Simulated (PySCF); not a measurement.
C₂H₆N₂OSi, SMILES N[Si@@H]1COC=N1. Atoms are numbered in the order given.

```xyz
12

N      2.1274     0.2009     0.6465
Si     0.7292     0.3947    -0.3393
C     -0.8228     0.9571     0.6431
O     -1.7751    -0.1117     0.4161
C     -1.2675    -1.0788    -0.3935
N     -0.1017    -1.0657    -0.8964
H      2.1186    -0.4335     1.4400
H      3.0495     0.2365     0.2231
H      1.1379     1.2755    -1.4627
H     -1.2756     1.8965     0.2886
H     -0.6617     1.0493     1.7294
H     -2.0144    -1.8735    -0.5460
```
Charge 0, spin multiplicity 1.

The structure is a stationary point at B3LYP-D3(BJ)/def2-SVP. The structure was generated by enumeration; whether it is a known compound was not checked. One conformer was computed; it need not be the lowest.

Method: PySCF with r2SCAN/def2-TZVP.

ESP charges are fitted to the potential on shells at 1.4 to 2.0 van der Waals radii. Atomic charges (e):

```json
[
 {"atom": "N1", "Mulliken": "-0.65", "IAO": "-0.86", "ESP fit": "-1.24", "meta-Löwdin": "-0.74"},
 {"atom": "Si2", "Mulliken": "0.54", "IAO": "1.14", "ESP fit": "0.98", "meta-Löwdin": "0.95"},
 {"atom": "C3", "Mulliken": "-0.20", "IAO": "-0.39", "ESP fit": "-0.21", "meta-Löwdin": "-0.29"},
 {"atom": "O4", "Mulliken": "-0.24", "IAO": "-0.34", "ESP fit": "-0.34", "meta-Löwdin": "-0.33"},
 {"atom": "C5", "Mulliken": "0.18", "IAO": "0.22", "ESP fit": "0.49", "meta-Löwdin": "0.23"},
 {"atom": "N6", "Mulliken": "-0.41", "IAO": "-0.64", "ESP fit": "-0.74", "meta-Löwdin": "-0.57"},
 {"atom": "H7", "Mulliken": "0.24", "IAO": "0.27", "ESP fit": "0.47", "meta-Löwdin": "0.24"},
 {"atom": "H8", "Mulliken": "0.24", "IAO": "0.28", "ESP fit": "0.45", "meta-Löwdin": "0.25"},
 {"atom": "H9", "Mulliken": "-0.05", "IAO": "-0.15", "ESP fit": "-0.15", "meta-Löwdin": "-0.12"},
 {"atom": "H10", "Mulliken": "0.12", "IAO": "0.16", "ESP fit": "0.10", "meta-Löwdin": "0.13"},
 {"atom": "H11", "Mulliken": "0.11", "IAO": "0.16", "ESP fit": "0.14", "meta-Löwdin": "0.13"},
 {"atom": "H12", "Mulliken": "0.11", "IAO": "0.16", "ESP fit": "0.06", "meta-Löwdin": "0.13"}
]
```

Computed Mayer and Wiberg (Löwdin basis) orders of the bonds:
```
bond    Mayer  Wiberg
------  -----  ------
N1–Si2   1.18    1.55
Si2–C3   0.94    1.03
C3–O4    0.89    1.35
O4–C5    1.13    1.69
Si2–N6   1.07    1.23
C5–N6    1.85    2.31
N1–H7    0.91    0.95
N1–H8    0.92    0.95
Si2–H9   0.94    0.90
C3–H10   0.95    0.89
C3–H11   0.94    0.89
C5–H12   0.94    0.87
```
